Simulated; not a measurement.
All-electron atom: neutral oganesson in [Rn] 5f14 6d10 7s2 7p6 (a chosen configuration; the ground configuration is not known). Method: scalar-relativistic Kohn-Sham, PBE, spin-unpolarised, spherical densities, finite nucleus; Fermi nuclear charge, rms radius 6.14 fm (estimated from 0.836 A^(1/3) + 0.57 fm); hard spherical wall at 12 bohr; computed with a radial shooting solver on a logarithmic mesh with Libxc functionals.

Radial electron density D(r) = 4 pi r^2 rho(r):

r (bohr),D(r) (e/bohr)
0.0005902,59.70
0.0008127,80.13
0.001128,105.3
0.001566,133.6
0.002157,161.3
0.002994,184.3
0.004156,195.0
0.005724,188.6
0.007946,169.3
0.01103,157.1
0.01519,177.1
0.02109,227.3
0.02927,252.1
0.04031,217.5
0.05596,203.1
0.07769,249.7
0.107,219.3
0.1485,176.5
0.2062,198.4
0.2839,118.9
0.3941,86.18
0.5471,76.81
0.7534,42.27
1.046,25.23
1.452,12.78
2,6.279
2.776,2.956
3.853,0.9077
5.306,0.1448
7.366,0.008660
10.23,0.0001214

D(r) has 5 maxima, at r = 0.00433, 0.0281, 0.0842, 0.195, 0.444 bohr, and minima at 0.0109, 0.0504, 0.142, 0.367 bohr, inside which lie 1.75, 10.35, 30.10, 62.86 electrons.

The calculation behind this needed 0.17 s on one thread (processor not recorded).
